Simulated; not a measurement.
Si VII, 8 electrons, occupied as [He] 2s2 2p3.5 3s0.5 (fractional occupations, a model configuration). Calculated with a radial shooting solver on a logarithmic mesh with Libxc functionals: non-relativistic Kohn-Sham, exchange-only PBE, spin-polarised, spherical densities, point nucleus; open shells are filled with parallel spins first.

Normalised radial functions P(r) = r R(r), r in bohr:

```
   r/bohr * 1s down, o 2p down (the largest magnitude, 2.69, reaches the edge; | marks zero, & curves that meet)
 0.009981 o                 *
  0.01249 o                     *
  0.01575 o                         *
   0.0197 |o                             *
  0.02484 |o                                  *
  0.03108 | o                                       *
   0.0392 | o                                            *
  0.04904 |  o                                               *
  0.06185 |    o                                                *
  0.07737 |      o                                               *
   0.0968 |         o                                          *
   0.1221 |            o                                 *
   0.1527 |                o                     *
   0.1926 |                    o       *
    0.241 |                  *     o
   0.3039 |         *                 o
   0.3802 |    *                      o
   0.4794 | *                        o
   0.5998 *                     o
   0.7504 *               o
   0.9464 *         o
    1.184 *    o
    1.493 * o
    1.868 *o
    2.356 &
    2.947 &
    3.717 &
     4.65 &
```

1s down: eigenvalue -1955.6 eV, 0 radial nodes, <r> = 0.111 bohr, 90 % of the charge inside 0.199 bohr. 2p down: eigenvalue -233.26 eV, 0 radial nodes, <r> = 0.483 bohr, 90 % of the charge inside 0.796 bohr.

Time and hardware: the run behind this needed 0.09 s of wall time on one thread (processor not recorded).
